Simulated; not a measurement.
`C[O][In]([O][SiH3])[N](C)C` + `C[N](C)[Hf]([OH])([Cl])[N](C)C` → `C[O][Hf]([Cl])([N](C)C)[N](C)C` + `C[N](C)[In]([OH])[O][SiH3]`  (substitution at a C–O bond)

Program: an electronic-structure code. Geometries: PBE0-D4/def2-TZVP. ΔE: electronic, gas phase. CCSD(T)/CBS is the MP2 limit (def2-TZVPP, def2-QZVPP) plus CCSD(T) − MP2 in def2-TZVPP, frozen cores. DFT in def2-TZVPP. B3LYP here is the variant with VWN-RPA as its local correlation; programs differ in this. Elements past krypton have def2 core potentials. For Hf, In outer-core shells are correlated without core-valence functions, which leaves a few kJ/mol of doubt a bond. One conformer a species, not always the lowest.

`C[O][In]([O][SiH3])[N](C)C`:

Z-matrix (Å, degrees):
```
C
O 1 1.407
H 1 1.098 2 112.7
H 1 1.098 2 112.9 3 -122.4
H 1 1.095 2 108.1 3 118.8
In 2 1.972 1 121.2 3 64.0
O 6 1.983 2 117.3 1 1.6
N 6 1.983 2 126.2 1 178.0
Si 7 1.623 6 139.4 2 -2.8
C 8 1.440 6 123.5 2 7.6
C 8 1.441 6 121.8 2 176.9
H 9 1.493 7 111.8 6 63.1
H 9 1.488 7 109.5 6 -177.0
H 9 1.493 7 111.8 6 -57.1
H 10 1.092 8 111.4 6 -10.6
H 10 1.100 8 110.9 6 -130.3
H 10 1.101 8 112.1 6 110.1
H 11 1.092 8 111.1 6 9.9
H 11 1.100 8 110.9 6 129.6
H 11 1.101 8 112.0 6 -110.7
```

`C[N](C)[Hf]([OH])([Cl])[N](C)C`:

```xyz
22

C     0.532   -1.148    2.623
N     0.381   -0.912    1.206
C     0.814   -2.028    0.408
Hf   -0.383    0.895    0.703
O     0.769    2.333    1.284
Cl   -2.576    1.030    1.661
N    -0.474    0.923   -1.311
C     0.189    1.762   -2.276
C    -1.395   -0.015   -1.912
H     0.185   -0.287    3.209
H     1.581   -1.329    2.900
H    -0.058   -2.013    2.958
H     0.243   -2.939    0.641
H     1.876   -2.260    0.577
H     0.687   -1.814   -0.655
H     1.477    2.660    1.831
H     0.784    1.168   -2.984
H     0.862    2.463   -1.776
H    -0.532    2.347   -2.865
H    -0.882   -0.708   -2.594
H    -2.184    0.495   -2.480
H    -1.895   -0.623   -1.146
```

`C[O][Hf]([Cl])([N](C)C)[N](C)C`:

```xyz
25

C     0.644   -2.115   -2.687
O     0.051   -1.135   -1.902
Hf   -0.762   -0.164   -0.461
Cl   -3.157   -0.244   -0.567
N    -0.194   -0.934    1.329
C    -0.530   -2.321    1.547
C     0.511   -0.353    2.441
N    -0.093    1.740   -0.508
C     0.858    2.402   -1.362
C    -0.706    2.628    0.454
H     1.171   -2.851   -2.069
H     1.368   -1.665   -3.374
H    -0.110   -2.640   -3.282
H    -1.066   -2.740    0.685
H     0.365   -2.942    1.705
H    -1.187   -2.450    2.418
H     0.755    0.692    2.239
H     1.454   -0.882    2.645
H    -0.087   -0.390    3.363
H     0.391    3.218   -1.932
H     1.684    2.839   -0.783
H     1.286    1.696   -2.077
H    -1.438    2.094    1.075
H     0.037    3.067    1.136
H    -1.244    3.452   -0.034
```

`C[N](C)[In]([OH])[O][SiH3]`:

Z-matrix (Å, degrees):
```
C
N 1 1.440
H 1 1.092 2 111.5
H 1 1.101 2 112.0 3 120.6
H 1 1.100 2 111.0 3 -119.6
C 2 1.441 1 113.7 3 179.3
In 2 1.987 1 123.1 3 -9.1
H 6 1.100 2 111.0 1 -59.8
H 6 1.092 2 111.4 1 -179.5
H 6 1.101 2 112.0 1 59.9
O 7 1.970 2 124.9 1 -176.9
O 7 1.983 2 121.5 1 6.1
H 11 0.961 7 111.1 2 -177.7
Si 12 1.623 7 138.0 2 -3.5
H 14 1.494 12 111.7 7 60.8
H 14 1.488 12 109.7 7 -179.0
H 14 1.494 12 111.7 7 -58.8
```

| level | ΔE (kJ/mol) |
| --- | --- |
| B3LYP-D4 | -14.4 |
| B3LYP | -15.7 |

Q: What does CCSD(T)/CBS give? (An estimate is asked.)

A: Computed: -14.3 kJ/mol. The listed levels differ from it by -0.1, -1.4 kJ/mol.

Largest T1 diagnostic among the species: 0.015.

At CCSD(T), def2-SVP lies −3.0 kJ/mol from the extrapolated value and def2-TZVPP −2.7 kJ/mol. Leaving LDA and LC-ωPBE aside and taking each functional with its dispersion term where it has one, the values, not all of them listed here, spread over 2.9 kJ/mol, from PBE-QIDH to BLYP-D4.

CCSD(T)/CBS has its own doubt, a few kJ/mol and more with outer-core shells, so smaller differences from it don't rank the levels.

Wall-clock times of runs on species here (17 to 25 atoms): PBE0-D4/def2-TZVPP single point (4 runs), 2.7 to 16 s each; BLYP-D4/def2-TZVPP single point (4 runs), 2.9 to 22 s each; LC-wPBE/def2-TZVPP single point (4 runs), 3.1 to 14 s each; B3LYP-D4/def2-TZVPP single point (4 runs), 3.8 to 19 s each; CCSD(T)/def2-TZVPP single point (4 runs), 23 s to 3.8 min each; PBE0-D4/def2-TZVP relaxation (4 runs), 44 s to 5.1 min each. They ran on one NVIDIA H100 GPU, with 2 to 4 threads of AMD EPYC 7R13 (where recorded). Some hosts and some GPUs were shared, so the times are rough. The program was a development build.
